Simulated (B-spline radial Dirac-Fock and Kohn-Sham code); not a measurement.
## Magnetic form factor of the 6d shell of Rf

System: the Rf atom, configuration [Rn] 5f14 6d2 7s2 (predicted ground configuration).

Model: Dirac-Fock orbitals of the configuration average with a finite nucleus. Program: a radial B-spline solver. ⟨j_K⟩ is the integral of the 6d radial density with the spherical Bessel function j_K(4πsr), s = sin θ/λ.

```csv
s (Å⁻¹),⟨j0⟩,⟨j2⟩,⟨j4⟩
0,1.0000,0.0000,0.0000
0.05,0.8464,0.0587,0.0020
0.1,0.5301,0.1581,0.0195
0.15,0.2550,0.2066,0.0525
0.2,0.0861,0.1977,0.0826
0.25,0.0037,0.1592,0.0992
0.3,-0.0259,0.1138,0.1020
0.35,-0.0287,0.0734,0.0949
0.4,-0.0202,0.0420,0.0821
0.45,-0.0091,0.0201,0.0671
0.5,0.0006,0.0064,0.0521
0.6,0.0116,-0.0045,0.0270
0.7,0.0129,-0.0036,0.0107
0.8,0.0094,0.0006,0.0021
0.9,0.0048,0.0042,-0.0011
1,0.0013,0.0061,-0.0012
1.1,-0.0008,0.0063,0.0001
1.2,-0.0015,0.0055,0.0016
1.4,-0.0005,0.0026,0.0036
1.6,0.0011,0.0004,0.0037
```

Radial moments of the shell: ⟨r²⟩ = 9.244, ⟨r⁴⟩ = 180.4, ⟨r⁶⟩ = 6627 in powers of bohr.

Values without a named source are computed, but for edge energies of neutral atoms, which are taken from tables.
